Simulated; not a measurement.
Geometry optimisation, DFT PBE, scalar-relativistic, plane waves, PAW.

Input:

```yaml
crystal:
  lattice:
    - [7.67918, 0.0, 0.0]
    - [0.0, 7.67918, 0.0]
    - [0.0, 0.0, 18.79802]
  atoms:
    - { symbol: H, position: [0.409392, 0.0, 0.0531971] }
    - { symbol: H, position: [0.090608, 0.0, 0.0531971] }
    - { symbol: H, position: [0.909392, 0.0, 0.0531971] }
    - { symbol: H, position: [0.590608, 0.0, 0.0531971] }
    - { symbol: H, position: [0.409392, 0.5, 0.0531971] }
    - { symbol: H, position: [0.090608, 0.5, 0.0531971] }
    - { symbol: H, position: [0.909392, 0.5, 0.0531971] }
    - { symbol: H, position: [0.590608, 0.5, 0.0531971] }
    - { symbol: Si, position: [0.25, 0.0, 0.0992392] }
    - { symbol: Si, position: [0.75, 0.0, 0.0992392] }
    - { symbol: Si, position: [0.25, 0.5, 0.0992392] }
    - { symbol: Si, position: [0.75, 0.5, 0.0992392] }
    - { symbol: Si, position: [0.25, 0.25, 0.1714542] }
    - { symbol: Si, position: [0.75, 0.25, 0.1714542] }
    - { symbol: Si, position: [0.25, 0.75, 0.1714542] }
    - { symbol: Si, position: [0.75, 0.75, 0.1714542] }
    - { symbol: Si, position: [0.0, 0.25, 0.2436693] }
    - { symbol: Si, position: [0.5, 0.25, 0.2436693] }
    - { symbol: Si, position: [0.0, 0.75, 0.2436693] }
    - { symbol: Si, position: [0.5, 0.75, 0.2436693] }
    - { symbol: Si, position: [0.0, 0.0, 0.3158843] }
    - { symbol: Si, position: [0.5, 0.0, 0.3158843] }
    - { symbol: Si, position: [0.0, 0.5, 0.3158843] }
    - { symbol: Si, position: [0.5, 0.5, 0.3158843] }
    - { symbol: Si, position: [0.25, 0.0969069, 0.3827797] }
    - { symbol: Si, position: [0.75, 0.0969069, 0.3827797] }
    - { symbol: Si, position: [0.25, 0.4030931, 0.3827797] }
    - { symbol: Si, position: [0.75, 0.4030931, 0.3827797] }
    - { symbol: F, position: [0.75, 0.0192055, 0.4680291] }
    - { symbol: F, position: [0.25, 0.4807945, 0.4680291] }
    - { symbol: F, position: [0.75, 0.4807945, 0.4680291] }
    - { symbol: Sb, position: [0.5822695, 0.6591922, 0.505799] }
basis:
  ecutwfc: 420.0
kpoints:
  mp_grid: { grid: [1, 1, 1] }
hamiltonian:
  xc: pbe
  pseudopotentials: { kind: paw, paw: { folder: soft_1 } }
scf:
  occupations: { method: fermi_dirac, width: 0.05 }
  lower_state_search: "off"
relax:
  f_tol: 0.08
  max_steps: 25
  adjacent_minimum: "off"
  constraints: [{ sites: [0, 1, 2, 3, 4, 5, 6, 7, 8, 9, 10, 11] }]
```

Command:

```bash
$ dft run input.yaml --threads 1 --pin off --max-ram 3072MiB --backend cpu --events-out ev --progress --plain --runs-dir out
```

Problem. Where does it end, and by what steps?

Solution. It did not converge within its limit. Limits of this set-up: coarse k mesh, thin slab, slab without dipole correction. After 24 steps the energy has fallen by 4.085 eV; Sb32 moved furthest, 2.74 Å. Parted: F31–Sb32 (2.01 → 4.21 Å). Joined: Si18–Si25 (3.45 → 2.59 Å), Si22–Sb32 (4.47 → 2.61 Å), Si25–Sb32 (4.81 → 2.50 Å), Si26–Sb32 (4.28 → 2.99 Å).

| step | energy less start (eV) | largest force component (eV/Å) | accepted |
| --- | --- | --- | --- |
| 0 | 0.0000 | 2.515 | yes |
| 1 | -0.9751 | 1.092 | yes |
| 2 | -1.2113 | 0.856 | yes |
| 3 | -1.4072 | 0.708 | yes |
| 4 | -1.6040 | 0.783 | yes |
| 5 | -1.8113 | 0.837 | yes |
| 6 | -2.0358 | 0.903 | yes |
| 7 | -2.2934 | 1.134 | yes |
| 8 | -2.5790 | 1.224 | yes |
| 9 | -2.8860 | 0.630 | yes |
| 10 | -3.1065 | 0.469 | yes |
| 11 | -3.2990 | 0.465 | yes |
| 12 | -3.4623 | 0.384 | yes |
| 13 | -3.6089 | 0.315 | yes |
| 14 | -3.7267 | 0.216 | yes |
| 15 | -3.7873 | 0.546 | yes |
| 16 | -3.8528 | 0.418 | yes |
| 17 | -3.8935 | 0.111 | yes |
| 18 | -3.9217 | 0.128 | yes |
| 19 | -3.9712 | 0.270 | yes |
| 20 | -4.0295 | 0.282 | yes |
| 21 | -4.0527 | 0.311 | yes |
| 22 | -4.0704 | 0.253 | yes |
| 23 | -4.0809 | 0.142 | yes |
| 24 | -4.0848 | 0.083 | yes |

```xyz
32
Lattice="7.6792 0.0000 0.0000 0.0000 7.6792 0.0000 0.0000 0.0000 18.7980" Properties=species:S:1:pos:R:3
H 3.144 0.000 1.000
H 0.696 0.000 1.000
H 6.983 0.000 1.000
H 4.535 0.000 1.000
H 3.144 3.840 1.000
H 0.696 3.840 1.000
H 6.983 3.840 1.000
H 4.535 3.840 1.000
Si 1.920 0.000 1.865
Si 5.759 0.000 1.865
Si 1.920 3.840 1.865
Si 5.759 3.840 1.865
Si 1.740 1.926 3.146
Si 5.563 1.914 3.195
Si 2.020 5.769 3.222
Si 5.896 5.748 3.180
Si -0.179 1.976 4.422
Si 3.607 1.990 4.590
Si 0.115 5.800 4.564
Si 4.001 5.798 4.513
Si 0.217 0.113 5.768
Si 4.475 0.019 5.749
Si 0.068 3.843 5.826
Si 3.955 3.923 5.930
Si 2.269 0.907 6.527
Si 6.157 0.848 7.118
Si 2.013 3.234 6.943
Si 5.880 3.210 7.046
F 6.620 0.461 8.649
F 1.821 3.490 8.538
F 5.848 3.755 8.583
Sb 3.637 7.316 8.191
```

Run time: 3 min on 1 thread of Arm Neoverse V1, with other jobs on the host, peak memory 0.79 GiB.
